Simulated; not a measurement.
`F[SiH2][SiH](Cl)Cl` + CH₄ → `C[SiH2][SiH](Cl)Cl` + H–F at 700 K and 1 bar (formal exchange of groups at the Si–F bond).

Computed with an electronic-structure code on PBE0-D4/def2-TZVP structures; ΔE is electronic, products minus reactants. CBS: MP2 limit from def2 TZ/QZ plus the TZ coupled-cluster correction, frozen cores. This one scheme is used for every species. Each species was taken in one conformer, which may not be the lowest.

| species | CCSD(T)/CBS energy (Eh) | H − E (kJ/mol) | S (J/(mol·K)) |
| --- | --- | --- | --- |
| `F[SiH2][SiH](Cl)Cl` | -1599.46845 | 161.9 | 490.1 |
| CH₄ | -40.46206 | 145.9 | 224.0 |
| `C[SiH2][SiH](Cl)Cl` | -1539.48961 | 264.8 | 528.7 |
| H–F | -100.39570 | 45.2 | 198.5 |

H − E and S are ideal-gas, rigid-rotor, harmonic terms from PBE0-D4/def2-TZVP, for one conformer and one mirror image of each species. 1 Eh = 2625.50 kJ/mol, R = 8.31446 J/(mol·K).

Problem. By hand: ΔE, ΔH, ΔS and ΔG.

Solution. ΔE = (-1539.48961) + (-100.39570) − (-1599.46845) − (-40.46206) = 0.04520 Eh = 118.7 kJ/mol. Δ(H − E) = 264.8 + 45.2 − 161.9 − 145.9 = 2.2, so ΔH = 120.9 kJ/mol. ΔS = 528.7 + 198.5 − 490.1 − 224.0 = 13.1 J/(mol·K). ΔG = 120.9 − 700 × (13.1)/1000 = 111.7 kJ/mol.

Problem. By hand: the equilibrium constant, and the temperature at which ΔG would vanish if ΔH and ΔS stayed fixed.

Solution. log₁₀ K = −ΔG/(RT ln 10) = -8.3. ΔG = 0 at ΔH/ΔS = 9229 K, far beyond where these terms or the molecules hold.

The number of gas molecules stays the same, so ΔS is small and ΔH decides. A doubt of 5 kJ/mol in ΔE shifts log₁₀ K by 0.4 here. Other conformers and mirror images would add mixing entropy, several J/(mol·K) or more a flexible species. Modes under 60 cm⁻¹, often nearly free rotors, make the harmonic entropy too high. These are equilibria of isolated gas molecules and say nothing of rates. Largest T1 diagnostic: 0.011 (customary marks: 0.02 for closed shells, 0.045 for open ones).

Wall-clock times of runs on species here (2 to 11 atoms): PBE0-D4/def2-TZVP relaxation (4 runs), 0.76 to 28 s each; PBE0-D4/def2-TZVP vibrational analysis (4 runs), 1.2 s to 1.8 min each. They ran on 2 to 4 threads of Intel Xeon at 2.6 GHz (where recorded). Some hosts were shared with other jobs. The program was a development build.
